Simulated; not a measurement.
Ideal-gas functions of `[NH2][GeH]([Br])[Br]` at 800 K and 1 bar, from a frequency run at PBE0-D4/def2-TZVP.

Molar mass 249.45 g/mol, point group C1 (symmetry number 1), electronic degeneracy 1, moments of inertia 192.086, 578.4, 722.635 u Å². Harmonic wavenumbers (cm⁻¹, unscaled): 86, 150, 169, 195, 290, 321, 570, 667, 703, 748, 923, 1574, 2199, 3552, 3650.

Use S(trans) = R[1.5 ln M + 2.5 ln T − 1.1517]; rotational temperatures θ = 24.2544 K / I; S(rot) = R[ln(√π/σ · √(T³/θAθBθC)) + 1.5]; for each mode x = 1.438777 ν̃/T, S = R[x/(eˣ − 1) − ln(1 − e⁻ˣ)] and H = RT x/(eˣ − 1); 1 cm⁻¹ = 0.0119627 kJ/mol; R = 8.31446 J/(mol·K).

Question: By hand: the entropy, in J/(mol·K).

Answer: Translation 198.2. Rotation: θ = 0.1263, 0.0419, 0.0336 K, giving 136.5. Vibration, mode by mode: 23.84, 19.23, 18.25, 17.07, 13.82, 13.00, 8.46, 7.28, 6.90, 6.45, 4.99, 1.98, 0.80, 0.10, 0.09, in all 142.3. Electronic 0.0. Sum 477.0 J/(mol·K).

Question: By hand: H − E and G − E in kJ/mol, counted from the electronic energy.

Answer: Zero-point energy ½ × 15797 × 0.0119627 = 94.5; thermal vibration 51.3; translation, rotation and pV give 4 RT = 26.6. H − E = 172.4 kJ/mol, and G − E = 172.4 − 800 × 477.0/1000 = -209.2 kJ/mol.

Vibration gives 30 % of the entropy, 23.8 J/(mol·K) of it from the mode under 150 cm⁻¹: soft modes count most, and the harmonic formula is weakest for them. The sum counts one conformer and one mirror image; others add a mixing term.

Wall-clock times of runs on this molecule (7 atoms): PBE0-D4/def2-TZVP relaxation, 33 s; PBE0-D4/def2-TZVP vibrational analysis, 2.6 min. They ran on 4 threads of Arm Neoverse V1. The hosts were shared with other jobs. The program was a development build.
